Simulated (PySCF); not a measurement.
PySCF 2.14 output of an unrestricted CAM-B3LYP calculation on a single atom or ion in x2c-TZVPPall (11s7p6d3f, 83 functions), with the spin-free X2C one-electron Hamiltonian (Gaussian nucleus):

```
SCF conv_tol = 1e-09
number electrons alpha = 43  beta = 40
    T. Yanai, D. P. Tew, and N. C. Handy.,  Chem. Phys. Lett. 393, 51 (2004)
cycle= 1 E= -22873.7342437785  delta_E= -0.0192  |g|= 0.0987  |ddm|= 0.399
cycle= 2 E= -22873.7345382677  delta_E= -0.000294  |g|= 0.05  |ddm|= 0.0903
cycle= 3 E= -22873.7346998647  delta_E= -0.000162  |g|= 0.00631  |ddm|= 0.0322
cycle= 4 E= -22873.7347045245  delta_E= -4.66e-06  |g|= 0.000257  |ddm|= 0.00708
cycle= 5 E= -22873.7347045435  delta_E= -1.9e-08  |g|= 1.66e-05  |ddm|= 0.0006
cycle= 6 E= -22873.7347045436  delta_E= -7.28e-11  |g|= 9.2e-07  |ddm|= 6.42e-05
converged SCF energy = -22873.7347045436  <S^2> = 3.7511669  2S+1 = 4.0005834
```

The run itself started from symmetry-adapted Hartree-Fock orbitals and held the occupation by maximum overlap, on a logarithmic radial grid, so the iterations belong to that start.

Which element, charge and spin multiplicity is this?

At²⁺ (astatine, charge +2), multiplicity 4; the state was [Xe] 4f14 5d10 6s2 6p3, high-spin 4S determinant.

Spin-orbit coupling, which splits the p, d and f shells strongly at this Z, is absent. Spin-orbit coupling is strong in this species (close to jj coupling), so the high-spin LS determinant is a model state, not a physical level.
